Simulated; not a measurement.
Reactions of C₂H₆O₃Si, SMILES `C=C[Si](O)(O)O`.

Calculated with an electronic-structure code (gas phase, PBE0-D4/def2-TZVP geometries, no zero-point term in ΔE). CCSD(T)/CBS is the MP2 limit (def2-TZVPP, def2-QZVPP) plus CCSD(T) − MP2 in def2-TZVPP, frozen cores. This one scheme is used for every species. DFT in def2-TZVPP. B3LYP here is the variant with VWN-RPA as its local correlation; programs differ in this. Each species was taken in one conformer, which may not be the lowest.

```tsv
reaction	PBE0-D4 (kcal/mol)	r2SCAN-D4 (kcal/mol)	B3LYP-D4 (kcal/mol)	CCSD(T)/CBS(def2) (kcal/mol)
`C=C[Si](O)(O)O` + H₂ → `C=C[SiH](O)O` + H₂O	22.4	25.2	23.9	23.2
`C=C[Si](O)(O)O` + H₂S → `C=C[Si](O)(O)S` + H₂O	10.0	11.8	12.3	11.5
`C=C[Si](O)(O)O` + `CNC` → `CN(C)[Si](O)(O)O` + `C=C`	-13.4	-14.0	-14.4	-14.5
`C=C[Si](O)(O)O` + H₂ → `O[SiH](O)O` + `C=C`	-2.4	-1.7	-2.6	-2.8
```

Largest T1 diagnostic: 0.012, for `C=C[Si](O)(O)S`.

Wall-clock times of runs on species here: PBE0-D4/def2-TZVP vibrational analysis (9 runs), 0.15 s to 3.7 min each. They ran on 2 to 4 threads of various AMD EPYC and Arm Neoverse processors (where recorded), plus one NVIDIA H100 GPU for one of the runs. Some shared hosts and GPUs; development build.
